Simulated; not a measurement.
The gradient vanishes at this geometry of [SiH(SiH3)]+ (point group C1).

```xyz
6

Si     0.0458     1.2596     1.0638
H     -0.2791     2.5524     0.3546
Si     0.0846    -0.7722    -0.2080
H      0.9680    -0.3897    -1.3491
H     -1.3765    -0.7845    -0.5366
H      0.5571    -1.8655     0.6752
```
Charge +1, spin multiplicity 2.

Task: Is this stationary point a minimum or a saddle point for PBE/def2-TZVP, unrestricted? Give the evidence from the Hessian.

Result: Minimum. Modes (cm⁻¹): 68, 254, 323, 376, 601, 737, 848, 872, 2105, 2146, 2182, 2247. At this point <S²> = 0.75.
